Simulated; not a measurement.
The structure below was handed to an optimiser as a first guess. [CH7Si2]+ (intended: bonds 2 C–H, 2 C–Si, 5 H–Si), flat 2D drawing taken as the geometry.

```xyz
10

Si     2.1174     0.0007     0.0000
C      0.1922     0.0007     0.0000
Si    -1.7329     0.0007     0.0000
H      2.8475    -1.2640     0.0000
H      2.8462     1.2631     0.0000
H      0.1922     1.0915     0.0000
H      0.1922    -1.0944     0.0000
H     -3.1892     0.0007     0.0000
H     -1.7329    -1.4594     0.0000
H     -1.7329     1.4604     0.0000
```
Charge +1, spin multiplicity 1.

The numbers are results of B3LYP (VWN5)/def2-TZVP, restricted, not measurements.

After 11 energy evaluations the energy has fallen by 2.90 eV and it ends as a complex of CH4Si + H3Si (closest contact H7···H9 2.3 Å, total charge +1). Against the intended bonding: No longer counted as bonds: C2–Si3 (1.93 → 3.57 Å). The end point (C2v): first-order saddle, 190i cm⁻¹. The lowest imaginary mode moves mainly H8, H9, H10. The symmetry of the start probably held the run here.
Pushed off the saddle, the structure relaxes by a further 3.18 eV and now it rearranges. Newly counted as bonds: Si1–Si3 (5.30 → 2.51 Å), Si1–H8 (6.77 → 1.69 Å), C2–Si3 (3.57 → 1.86 Å). The end point (C2v): minimum.

Final geometry:
Bonds (Å): Si1–C2 1.864, Si1–Si3 2.511, Si1–H4 1.467, Si1–H5 1.467, Si1–H8 1.686, C2–Si3 1.864, C2–H6 1.089, C2–H7 1.089, Si3–H8 1.686, Si3–H9 1.467, Si3–H10 1.467; angles (°): C2–Si1–Si3 47.6, C2–Si1–H4 118.7, C2–Si1–H5 118.7, C2–Si1–H8 89.5, Si3–Si1–H4 116.0, Si3–Si1–H5 116.0, Si3–Si1–H8 41.9, H4–Si1–H5 119.4, H4–Si1–H8 99.1, H5–Si1–H8 99.1, Si1–C2–Si3 84.7, Si1–C2–H6 114.8, Si1–C2–H7 114.8, Si3–C2–H6 114.8, Si3–C2–H7 114.8, H6–C2–H7 110.8, Si1–Si3–C2 47.6, Si1–Si3–H8 41.9, Si1–Si3–H9 116.0, Si1–Si3–H10 116.0, C2–Si3–H8 89.5, C2–Si3–H9 118.7, C2–Si3–H10 118.7, H8–Si3–H9 99.1, H8–Si3–H10 99.1, H9–Si3–H10 119.4, Si1–H8–Si3 96.3.

The intended structure (bonds 2 C–H, 2 C–Si, 5 H–Si) lies 0.430 eV higher at this level. At the first point: Which piece holds the charge is not read from the run. Bonds are judged by distance (1.2 times the sum of covalent radii, 1.32 for bridging hydrogen, 1.5 where pieces are held stiffly; atoms across a flat four-ring of two O, N, S or halogen bridges, and doubly bridged s-block atoms, are not joined).
